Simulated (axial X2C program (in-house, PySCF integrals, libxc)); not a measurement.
FlCl⁺ with a deliberately poor setting

Computed with an in-house all-electron X2C program for linear molecules (integrals from PySCF).

The run was started with this input:
```json
{"zs": [114, 17], "q": 1, "bas": ["dyall-v2z", "dyall-v2z"], "levels": ["PBE0", "HF", "B3LYP", "PBEsol"], "cc": false, "r0": 2.42, "npts": 10, "nst": 2, "ntry": 6, "opt": {"ecut": 1.0}}
```
```bash
python so2c_b.py task.json out
```

Keys: zs atomic numbers; q charge; bas basis sets; levels methods; cc coupled cluster on or off; r0 starting distance in Å; npts points on the curve; nst determinants followed; ntry starts of the search; ecut virtual cutoff in hartree. HF also brings MP2.

**Question.** One numerical setting was spoiled on purpose. Which, and what came out?

**Answer.** Virtual space cut too low. States: spin-free M_S = 0, Λ = 0; 2c Ω = 0. The apparent results, which are not to be taken for properties of FlCl⁺:

| Hamiltonian | level | points converged | Re (Å) | ωe (cm⁻¹) | De (eV) | curve-fit residual (μEh) |
| --- | --- | --- | --- | --- | --- | --- |
| spin-free | PBE0 | 10 of 10 | 2.482 | 353 | 3.63 | 0.94 |
| spin-free | HF | 10 of 10 | 2.500 | 351 | 2.11 | 0.089 |
| spin-free | MP2 | 10 of 10 | 2.478 | 365 | 3.26 | 0.69 |
| spin-free | B3LYP | 10 of 10 | 2.506 | 343 | 3.56 | 1.3 |
| spin-free | PBEsol | 10 of 10 | 2.482 | 348 | 4.17 | 1.2 |
| 2c | PBE0 | 10 of 10 | 2.476 | 317 | 1.33 | 0.94 |
| 2c | HF | 10 of 10 | 2.451 | 339 | -0.60 | 0.072 |
| 2c | MP2 | 10 of 10 | 2.472 | 322 | 0.88 | 0.13 |
| 2c | B3LYP | 10 of 10 | 2.513 | 300 | 1.29 | 1.2 |
| 2c | PBEsol | 10 of 10 | 2.488 | 308 | 2.00 | 1.1 |

Time and hardware: 11 timed runs behind this (inputs of 2 atoms) needed 3.2 to 50 s of wall time each (median 5.5 s), on one thread of Arm Neoverse N1. The hosts were shared, so the times are rough.
